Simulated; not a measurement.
Reactions of C2H6O2, SMILES `OCCO`.

Isolated molecules relaxed with PBE0-D4/def2-TZVP; ΔE leaves out vibrations. CCSD(T)/CBS is the MP2 limit (def2-TZVPP, def2-QZVPP) plus CCSD(T) − MP2 in def2-TZVPP, frozen cores. This one scheme is used for every species. Functionals use def2-TZVPP. One conformer a species, not always the lowest. Close contacts that the SMILES don't draw, and that count in the energies: O···B 1.68 Å in `BCO`.

| reaction | CCSD(T)/CBS(def2) (eV) |
| --- | --- |
| `OCCO` + `CC(C)C` → `CC(C)CCO` + CH₃OH | 0.18 |
| `OCCO` + `BC` → `CBCCO` + H₂O | -0.92 |
| `OCCO` + `BO` → `BOCCO` + H₂O | -0.01 |
| `OCCO` + `O[SiH2]F` → `OCO[SiH2]F` + CH₃OH | 0.40 |
| `OCCO` + `O[SiH3]` → `OCCO[SiH3]` + H₂O | -0.07 |
| `OCCO` + `BCO` → `BCOCO` + CH₃OH | ? |
| `OCCO` + `[SiH3]S` → `OCS[SiH3]` + CH₃OH | ? |

Question: Fill in the missing values. (Best estimate.)

Answer: the program gave: `OCCO` + `BCO` → `BCOCO` + CH₃OH: +0.19 eV; `OCCO` + `[SiH3]S` → `OCS[SiH3]` + CH₃OH: +0.30 eV.

Largest T1 diagnostic: 0.014, for `BO`.

Wall times of runs on species here: PBE0-D4/def2-TZVP vibrational analysis (11 runs), 0.8 s to 3.1 min each. They ran on 2 to 4 threads of various AMD EPYC, Arm Neoverse and Intel Xeon processors (where recorded). Some shared hosts; development build.
